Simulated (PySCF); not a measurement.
## Solvent effects on NMR parameters

Mapped SMILES: `[O:1]=[CH:2][c:3]1[cH:4][cH:5][c:6]([B:7]([F:8])[F:9])[cH:10][cH:11]1` (H(Xn): hydrogen on atom n).

GIAO PBE0/pcSseg-1 in PySCF on one PBE0-D3(BJ)/def2-SVP conformer, non-relativistic, equivalent nuclei averaged. Solvents enter as an IEF-PCM continuum (acetone with ε = 20.5, water with ε = 78.4) around the gas-phase geometry. Shifts are referred to TMS, BF3·OEt2, CFCl3 computed in the same medium.

In acetone, δ in ppm: C2 200.8, C5/C10 145.1, C3 144.7, C4/C11 136.9, C6 135.5, B7 25.3, F8/F9 -86.8, H(C2) 10.02, H(C5)/H(C10) 8.48, H(C4)/H(C11) 8.35. Dipole moment 2.51 D.

Question: How does each δ change in the more polar medium?

Answer: 
```
       atoms                              environment  Δδ, water
          C2                 aldehyde carbonyl carbon       +0.4
      C5/C10                              aromatic CH       +0.1
          C3              substituted aromatic carbon       +0.1
      C4/C11                              aromatic CH       +0.1
          C6              substituted aromatic carbon       +0.1
          B7                   boron bonded to C, 2 F        0.0
       F8/F9                     fluorine bonded to B        0.0
       H(C2)  hydrogen on an aldehyde carbonyl carbon      +0.01
H(C5)/H(C10)               hydrogen on an aromatic CH      +0.01
H(C4)/H(C11)               hydrogen on an aromatic CH      +0.01
```

Changes are relative to acetone. The dipole moment becomes 2.57 D in water.

Question: Which nuclei move most (in ppm), and what does the model miss?

Answer: C2 (aldehyde carbonyl carbon, +0.4 ppm) in water. A continuum only polarises the solute; specific hydrogen bonds, the anisotropy of aromatic solvents and changes of geometry or conformer are outside it.

Run times: of two timed runs behind this (PBE0/pcSseg-1 NMR shielding; inputs of 16 atoms), the shorter took 41 s of wall time and the longer 42 s, on one thread (processor not recorded).
